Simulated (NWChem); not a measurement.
|  | SMILES | formula | geometry optimised at |
|---|---|---|---|
| A | [CH3][GeH]([Cl])[Cl] | CH4Cl2Ge | PBE0/def2-SVP |
| B | [NH2][AlH][F] | AlNH3F | PBE0/def2-SVP |
| C | NBF | BNH3F | PBE0/def2-SVP |
| D | [NH2][InH][F] | InNH3F | PBE0/def2-SVP |

**Question.** Rank by vertical ionisation energy (ΔSCF), lowest first, as NWChem gives it at PBE0/def2-SVP; def2 core potentials past Kr. Flexible species stand in one conformer each, which need not be the lowest.

**Answer.** D (9.61 eV), B (10.22 eV), A (10.69 eV), C (11.16 eV)
